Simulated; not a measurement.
Consider the redistribution: `[SiH3]B1CN1` + `CCB(Cl)Cl` → `ClB(Cl)B1CN1` + `CC[SiH3]`.

Isolated molecules relaxed with PBE0-D4/def2-TZVP; ΔE leaves out vibrations. CBS: MP2 limit from def2 TZ/QZ plus the TZ coupled-cluster correction, frozen cores. This one scheme is used for every species. DFT in def2-TZVPP. Each species was taken in one conformer, which may not be the lowest.

`[SiH3]B1CN1`:

```xyz
10

Si   -1.598    0.863   -0.173
B     0.176   -0.015   -0.002
C     1.128   -1.233    0.302
N     1.511    0.113   -0.102
H    -2.405    0.163   -1.210
H    -2.332    0.771    1.119
H    -1.493    2.299   -0.552
H     1.361   -1.524    1.326
H     1.278   -2.028   -0.428
H     2.373    0.592   -0.280
```

`CCB(Cl)Cl`:

```xyz
10

C    -0.672    0.424    0.983
C     0.389   -0.360    0.226
B     0.449   -0.187   -1.320
Cl   -0.649    0.857   -2.194
Cl    1.652   -1.060   -2.250
H    -1.677    0.163    0.644
H    -0.552    1.500    0.837
H    -0.619    0.225    2.055
H     0.288   -1.437    0.414
H     1.393   -0.126    0.605
```

`ClB(Cl)B1CN1`:

```xyz
9

Cl   -2.480    1.782    0.233
B    -0.963    1.395   -0.544
Cl   -0.495    2.304   -1.961
B    -0.016    0.159    0.019
C     0.416   -1.359    0.059
N     0.980   -0.260    0.818
H     1.030   -1.782   -0.734
H    -0.177   -2.090    0.607
H     1.704   -0.149    1.503
```

`CC[SiH3]`:

Z-matrix (Å, degrees):
```
C
C 1 1.526
H 1 1.093 2 111.4
H 1 1.093 2 111.6 3 120.1
H 1 1.093 2 111.4 3 -119.8
Si 2 1.876 1 113.4 3 59.9
H 2 1.095 1 110.5 3 -178.6
H 2 1.095 1 110.5 3 -61.7
H 6 1.489 2 110.4 1 -59.6
H 6 1.489 2 110.4 1 59.7
H 6 1.489 2 111.1 1 -180.0
```

```
             level  ΔE (eV)
           ωB97X-V     0.18
RPA@PBE/def2-TZVPP     0.16
     CCSD/def2-SVP     0.22
  CCSD(T)/def2-SVP     0.22
```

Question: What does CCSD(T)/CBS give? (Estimate.)

Answer: Computed: +0.18 eV. The listed levels differ from it by 0.00, -0.02, 0.04, 0.04 eV.

Largest T1 diagnostic among the species: 0.014.

Leaving LDA and LC-ωPBE aside and taking each functional with its dispersion term where it has one, the values, not all of them listed here, spread over 0.08 eV, from BLYP-D4 to ωB97X-V. LDA lies +0.05 eV from PBE without D4. At CCSD(T), def2-SVP lies +0.04 eV from the extrapolated value and def2-TZVPP −0.01 eV.

CCSD(T)/CBS has its own doubt, a few kJ/mol and more with outer-core shells, so smaller differences from it don't rank the levels.

Wall-clock times of runs on species here (9 to 11 atoms): BLYP-D4/def2-TZVPP single point (4 runs), 2 to 2.7 s each; LC-wPBE/def2-TZVPP single point (3 runs), 2.5 to 3.3 s each; CCSD(T)/def2-SVP single point (4 runs), 2.7 to 5.5 s each; wB97X-V/def2-TZVPP single point (4 runs), 7 to 10 s each; CCSD(T)/def2-TZVPP single point (4 runs), 73 s to 2.6 min each; PBE0-D4/def2-TZVP vibrational analysis (4 runs), 1.7 to 2.6 min each. They ran on 2 to 4 threads of Arm Neoverse V1 (where recorded). Some hosts were shared, so the times are rough. The program was a development build.
